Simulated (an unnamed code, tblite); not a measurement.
Forces on Cu(NCMe)(SH) (C₂H₄CuNS) at its PBE-D4/def2-SVP geometry. Total charge 0; singlet.

The xTB rows come from tblite.

GFN1-xTB (tblite), largest force 2.85 eV/Å:

```xyz
9
positions Å, forces eV/Å
Cu   -0.792   -1.643   -1.157   -0.303   -0.638   -0.515
N    -0.155   -0.307   -0.090    0.982    2.062    1.706
C     0.254    0.549    0.601   -0.693   -1.451   -1.163
C     0.758    1.603    1.461    0.131    0.270    0.225
H     0.662    1.305    2.525    0.032    0.116   -0.553
H     0.187    2.541    1.305    0.268   -0.501    0.047
H     1.828    1.801    1.247   -0.548   -0.132    0.076
S    -1.553   -3.238   -2.366    0.377    0.707   -0.463
H    -1.189   -2.611   -3.524   -0.246   -0.434    0.639
```

GFN2-xTB (tblite), largest force 1.61 eV/Å:

```
Cu 0.371 0.782 0.674
N 0.560 1.175 0.952
C -0.461 -0.968 -0.759
C -0.075 -0.161 -0.126
H 0.007 0.063 -0.600
H 0.243 -0.556 0.004
H -0.576 -0.186 0.033
S 0.177 0.286 -0.791
H -0.246 -0.435 0.613
```

PBE0-D4/def2-TZVP (unnamed code), largest force 3.41 eV/Å:

```
Cu -0.164 -0.340 -0.220
N 1.189 2.492 1.999
C -0.955 -1.998 -1.612
C 0.148 0.306 0.260
H 0.023 0.095 -0.556
H 0.251 -0.520 0.025
H -0.552 -0.156 0.055
S 0.214 0.395 -0.358
H -0.155 -0.273 0.407
```

Wall times with 9 atoms in the input: PBE0-D4/def2-TZVP single point in the unnamed code, 4.3 s on 4 threads, on Arm Neoverse V2. The hosts were shared, so the times are rough. The unnamed code was a development build.
